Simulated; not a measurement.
**A geometry optimisation of CHF2OZn+ with PBE-D3(BJ)/def2-SVP**

The starting geometry of this gas-phase singlet was optimised with GFN2-xTB.

```json
{"atom": "C", "x (Å)": "0.6455", "y (Å)": "0.9276", "z (Å)": "-1.0846"}
{"atom": "F", "x (Å)": "1.7571", "y (Å)": "1.2784", "z (Å)": "-0.6121"}
{"atom": "F", "x (Å)": "0.1239", "y (Å)": "-0.0035", "z (Å)": "0.0257"}
{"atom": "O", "x (Å)": "-0.0023", "y (Å)": "1.0934", "z (Å)": "-2.0005"}
{"atom": "Zn", "x (Å)": "-0.7559", "y (Å)": "-1.1782", "z (Å)": "1.3459"}
{"atom": "H", "x (Å)": "-1.4834", "y (Å)": "-1.9745", "z (Å)": "2.3320"}
```

Predict what it relaxes into with PBE-D3(BJ)/def2-SVP.

It rearranges, giving a structure given below by its coordinates. Contacts that open: F3–Zn5 (1.97 → 3.65 Å). Contacts that close: C1–F3 (1.54 → 1.29 Å), O4–Zn5 (4.11 → 1.95 Å).

The energy falls by 1.02 eV over 32 steps:

```json
{"step": "1", "E − E(last) (eV)": "1.017"}
{"step": "4", "E − E(last) (eV)": "0.935"}
{"step": "8", "E − E(last) (eV)": "0.891"}
{"step": "11", "E − E(last) (eV)": "0.881"}
{"step": "15", "E − E(last) (eV)": "0.855"}
{"step": "18", "E − E(last) (eV)": "0.847"}
{"step": "22", "E − E(last) (eV)": "0.637"}
{"step": "25", "E − E(last) (eV)": "0.054"}
{"step": "29", "E − E(last) (eV)": "0.000"}
{"step": "32", "E − E(last) (eV)": "0.000"}
```

Final geometry (Å):

```yaml
atoms:
  - { symbol: C, position_ang: [0.9126, 0.7370, -0.5370] }
  - { symbol: F, position_ang: [1.1497, 1.4475, -1.5750] }
  - { symbol: F, position_ang: [1.8940, 0.7130, 0.2965] }
  - { symbol: O, position_ang: [-0.1427, 0.1468, -0.3671] }
  - { symbol: Zn, position_ang: [-1.2996, -1.0065, 0.6992] }
  - { symbol: H, position_ang: [-2.2289, -1.8945, 1.4896] }
```

No frequencies were run, so the end isn't proven a minimum. Run with an electronic-structure code, 2.1 min on 1 thread of Intel(R) Xeon(R) Processor @ 2.50GHz (Skylake/Cascade Lake), on a shared host.
